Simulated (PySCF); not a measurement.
# Vertical ionisation of several complexes

Computed with PySCF 2.14.0, r2SCAN, def2-SVP on the ligands and scalar-relativistic core potentials on the metal (def2; Stuttgart 1997 for actinides; CRENBL for Ra), no spin-orbit coupling, vacuum. One electron is taken off at the relaxed geometry; the lower of the one or two spin states computed is given. Charges are Mulliken's.

The compounds:

```tsv
compound	state	point group	M–first ligand (Å)
[PbBr3]+	singlet	D3h	2.514
[Pb(CN)3]+	singlet	D3h	2.132
[Bi(NCS)2]+	singlet	D∞h	2.224
[OsOF3]+	triplet	Cs	1.656
[Bi(OH)2]+	singlet	C2v	2.028
```

(1) Order them by vertical ionisation energy, lowest first.
A. [Pb(CN)3]+
B. [Bi(OH)2]+
C. [OsOF3]+
D. [PbBr3]+
E. [Bi(NCS)2]+

(2) What are the other results?

One start shape was tried for each compound. Distances are means of the shortest metal–ligand contacts. Open shells may have lower solutions than those found. Not shown here to be minima: [PbBr3]+, [Pb(CN)3]+, [Bi(NCS)2]+, [OsOF3]+, [Bi(OH)2]+. Ligands: NCS thiocyanate bound by N. Where the spin on M lies well between 0 and 1 the hole is shared, which such functionals overdo.

Answers

(1) E (12.89 eV), D (15.49 eV), B (16.56 eV), A (17.14 eV), C (18.67 eV).

(2) 
| compound | ionisation energy (eV) | −ε(HOMO) (eV) | state after | change of charge on M (e) | spin on M after (e) |
| --- | --- | --- | --- | --- | --- |
| [PbBr3]+ | 15.49 | 12.92 | doublet | 0.09 | -0.07 |
| [Pb(CN)3]+ | 17.14 | 14.61 | doublet | 0.15 | 0.00 |
| [Bi(NCS)2]+ | 12.89 | 10.95 | doublet | 0.21 | -0.66 |
| [OsOF3]+ | 18.67 | 15.00 | doublet | 0.28 | 0.73 |
| [Bi(OH)2]+ | 16.56 | 13.31 | doublet | 0.38 | -0.24 |

Time and hardware: 15 timed runs behind this (inputs of 4 to 7 atoms) took 1.9 s to 1.9 min of wall time each (median 29 s), on 2 threads of Arm Neoverse V1 or Arm Neoverse V2. The hosts were shared with other jobs.
